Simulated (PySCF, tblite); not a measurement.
Species: C₄H₁₂GeN₂Si.
SMILES: `CC(C)(C#N)[SiH2][GeH2][NH2]`

Jobs on this species (20 atoms, 96 electrons) with PySCF (density fitting) and tblite. Hardware of each: one thread of an Arm Neoverse N1, no GPU (shared host). Times come from a shared host and carry two figures at best.

```json
{"level and settings": "PBE0/pcSseg-1", "work": "shieldings, charges and field gradients", "basis functions": "227", "SCF cycles": "?", "wall time": "?"}
{"level and settings": "GFN2-xTB", "work": "L-BFGS relaxation", "basis functions": "–", "SCF cycles": "–", "wall time": "–"}
{"level and settings": "GFN2-xTB", "work": "Hessian by finite differences", "basis functions": "–", "SCF cycles": "–", "wall time": "–"}
```

Q: Fill in the missing figures.

A: 
- PBE0/pcSseg-1; shieldings, charges and field gradients: 1.7 min, 13 SCF cycles
